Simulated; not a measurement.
`[CH3][Ta](=[NH])([OH])[Cl]`. The species carries charge 0 and has multiplicity 1. Ta takes the def2 core potential.

```xyz
10

C     0.031   -0.870   -1.203
Ta   -0.288    0.425    0.486
N     0.101   -0.603    1.859
O     1.025    1.801    0.373
Cl   -2.509    1.093    0.469
H     1.043   -1.284   -1.219
H    -0.668   -1.711   -1.150
H    -0.144   -0.332   -2.142
H     0.359   -1.115    2.686
H     1.052    2.597   -0.159
```

List the harmonic frequencies (cm⁻¹, unscaled) at PBE0-D4/def2-TZVP. (Estimate.)

Computed: 111, 134, 138, 163, 187, 207, 258, 360, 386, 502, 528, 557, 572, 650, 710, 1006, 1200, 1414, 1422, 3023, 3106, 3128, 3687, 3930.

Is this a minimum?

Yes, all 24 modes are real.

Give the ideal-gas thermochemistry at 298.15 K and 1 bar (rigid rotor, harmonic oscillator; point group C1, symmetry number 1).

Zero-point energy 163.8 kJ/mol; H(298) − E = 189.6 kJ/mol; entropy 390.5 J/(mol·K), of which translation 178.4, rotation 117.0, vibration 95.1; G(298) − E = 73.1 kJ/mol.

And at 400, 500, 600, 800 and 1000 K?


```csv
T (K),H − E (kJ/mol),S (J/mol/K),G − E (kJ/mol)
400,203.7,431.3,31.2
500,219.0,465.2,-13.6
600,235.2,494.8,-61.7
800,269.7,544.3,-165.8
1000,306.3,585.1,-278.8
```

Wall times of runs on this molecule (10 atoms): PBE0-D4/def2-TZVP relaxation, 44 s; PBE0-D4/def2-TZVP vibrational analysis, 2.8 min. They ran on 4 threads of Arm Neoverse V1. The hosts were shared, so the times are rough. The program was a development build.
